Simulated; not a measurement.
Reactions of `O[SiH]([GeH3])[CH2][GaH2]`.

Isolated molecules relaxed with PBE0-D4/def2-TZVP; ΔE leaves out vibrations. CCSD(T)/CBS is the MP2 limit (def2-TZVPP, def2-QZVPP) plus CCSD(T) − MP2 in def2-TZVPP, frozen cores. This one scheme is used for every species. For Ga, Ge outer-core shells are correlated without core-valence functions, which leaves a few kJ/mol of doubt a bond. Scalar relativity is left out up to krypton. Each species was taken in one conformer, which may not be the lowest. Close contacts that the SMILES don't draw, and that count in the energies: Ga···O 2.24 Å in `O[SiH]([GeH3])[CH2][GaH2]`; Ga···O 2.24 Å in `O[SiH2][CH2][GaH2]`.

(1) Order these by ΔE at CCSD(T)/CBS, lowest first. (An estimate is asked.)
A. `O[SiH]([GeH3])[CH2][GaH2]` → `O[SiH2][CH2][GaH2]` + `[GeH2]`
B. `O[SiH]([GeH3])[CH2][GaH2]` + `F[SiH](F)S` → `F[SiH](F)[S][GeH3]` + `O[SiH2][CH2][GaH2]`
C. `O[SiH]([GeH3])[CH2][GaH2]` + `NBS` → `NB[S][GeH3]` + `O[SiH2][CH2][GaH2]`
D. `O[SiH]([GeH3])[CH2][GaH2]` + `BC` → `C[BH][GeH3]` + `O[SiH2][CH2][GaH2]`
E. `O[SiH]([GeH3])[CH2][GaH2]` + `OC(O)O` → `OC(O)[O][GeH3]` + `O[SiH2][CH2][GaH2]`
F. `O[SiH]([GeH3])[CH2][GaH2]` → `[GaH2][CH2][GeH3]` + `O[SiH]`
G. `O[SiH]([GeH3])[CH2][GaH2]` + BH₃ → `B[CH2][GaH2]` + `O[SiH2][GeH3]`
H. `O[SiH]([GeH3])[CH2][GaH2]` + H₂O → `O[CH2][GaH2]` + `O[SiH2][GeH3]`

Largest T1 diagnostic: 0.016, for `O[SiH]`.

Results:

(1) B (-9.5 kcal/mol), C (-7.4 kcal/mol), E (-2.9 kcal/mol), G (+0.6 kcal/mol), D (+4.3 kcal/mol), H (+41.1 kcal/mol), A (+43.9 kcal/mol), F (+57.9 kcal/mol).

Wall-clock times of runs on species here (3 to 14 atoms): PBE0-D4/def2-TZVPP single point (18 runs), 0.2 to 7 s each on 2 to 4 threads, plus one NVIDIA H100 GPU for one of the runs; PBE0-D4/def2-TZVP vibrational analysis (16 runs), 0.8 s to 3.3 min each on 2 to 4 threads, plus one NVIDIA H100 GPU for 2 of the runs. They ran on various AMD EPYC, Arm Neoverse and Intel Xeon processors (where recorded). Some hosts and some GPUs were shared with other jobs. The program was a development build.
